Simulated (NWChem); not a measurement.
```tsv
	SMILES	formula	geometry optimised at
A	O[SiH3]	SiH4O	PBE0/def2-SVP
B	CBC	C2H7B	B3LYP/6-31G* (spherical d)
C	[F][Ge]([GeH3])([F])[F]	Ge2H3F3	PBE0/def2-SVP
D	C(CCCl)=C	C4H7Cl	PBE0/def2-SVP
```

Rank by dipole moment, lowest first, as NWChem gives it at B3PW91/def2-SVP. Flexible species stand in one conformer each, which need not be the lowest.

B (0.44 D), A (1.39 D), D (1.79 D), C (4.01 D)
